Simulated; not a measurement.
Md4+, 97 electrons, occupied as [Rn] 5f11 (the NIST ground configuration). Calculated with a radial shooting solver on a logarithmic mesh with Libxc functionals: scalar-relativistic Kohn-Sham, r2SCAN, spin-polarised, spherical densities, finite nucleus; open shells are filled with parallel spins first (spin-orbit coupling, left out, can overturn this in heavy ions); meta-GGA in the generalised Kohn-Sham scheme; Fermi nuclear charge, rms radius 5.89 fm (estimated from 0.836 A^(1/3) + 0.57 fm).

X-ray form factor f0, the Fourier transform of the density (f0(0) = 97):

sin(theta)/lambda (1/angstrom)  f0 (electrons)
0.05                                    96.200
0.1                                     93.910
0.15                                    90.431
0.2                                     86.168
0.25                                    81.532
0.3                                     76.864
0.4                                     68.258
0.5                                     61.095
0.6                                     55.245
0.8                                     46.255
1                                       39.611
1.25                                    33.329
1.5                                     28.315
2                                       20.622

Time and hardware: the run behind this took 0.52 s on one thread (processor not recorded).
